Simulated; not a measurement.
Isoelectronic series with 15 electrons, all held in the configuration [Ne] 3s2 3p3, which need not be the ground one along the series. Calculated with a radial shooting solver on a logarithmic mesh with Libxc functionals: scalar-relativistic Kohn-Sham, r2SCAN, spin-polarised, spherical densities, finite nucleus; open shells are filled with parallel spins first (spin-orbit coupling, left out, can overturn this in heavy ions); meta-GGA in the generalised Kohn-Sham scheme; Fermi nuclear charge, rms radius of each element as measured or else 0.836 A^(1/3) + 0.57 fm. Total energies (hartree) and mean radii <r> (bohr) (* marks an orbital that is empty in some or all of the ions):

ion    E (hartree)  3d down*  3d up*  3p down*   3p up  3s down   3s up
Pu79+  -21204.3507    0.1212  0.1214    0.1361  0.1360   0.1344  0.1343
Am80+  -21739.7206    0.1197  0.1199    0.1343  0.1342   0.1324  0.1323
Cm81+  -22285.4294    0.1182  0.1184    0.1326  0.1324   0.1304  0.1303
Bk82+  -22840.5520    0.1168  0.1170    0.1309  0.1307   0.1284  0.1283
Cf83+  -23405.6143    0.1154  0.1156    0.1292  0.1291   0.1265  0.1264
Es84+  -23981.2011    0.1140  0.1142    0.1275  0.1274   0.1246  0.1245
Md86+  -25164.2071    0.1113  0.1115    0.1244  0.1243   0.1208  0.1208
No87+  -25772.4035    0.1101  0.1102    0.1228  0.1227   0.1190  0.1189
Lr88+  -26391.5168    0.1088  0.1090    0.1213  0.1212   0.1172  0.1172
Rf89+  -27022.7986    0.1076  0.1077    0.1198  0.1197   0.1155  0.1154
Db90+  -27666.0995    0.1063  0.1065    0.1184  0.1183   0.1137  0.1137
Sg91+  -28321.7448    0.1052  0.1053    0.1169  0.1169   0.1120  0.1120
Bh92+  -28990.0766    0.1040  0.1042    0.1155  0.1155   0.1103  0.1103
Hs93+  -29671.7218    0.1029  0.1030    0.1142  0.1141   0.1087  0.1086

Estimate the row of Fm85+.

Answer. E (hartree) -24567.1509; 3d down* 0.1127; 3d up* 0.1128; 3p down* 0.1259; 3p up 0.1258; 3s down 0.1227; 3s up 0.1226.

Run times: 15 timed runs behind this took 0.14 to 5.5 s of wall time each (median 0.15 s), on one thread of Arm Neoverse N1. The hosts were shared with other jobs.
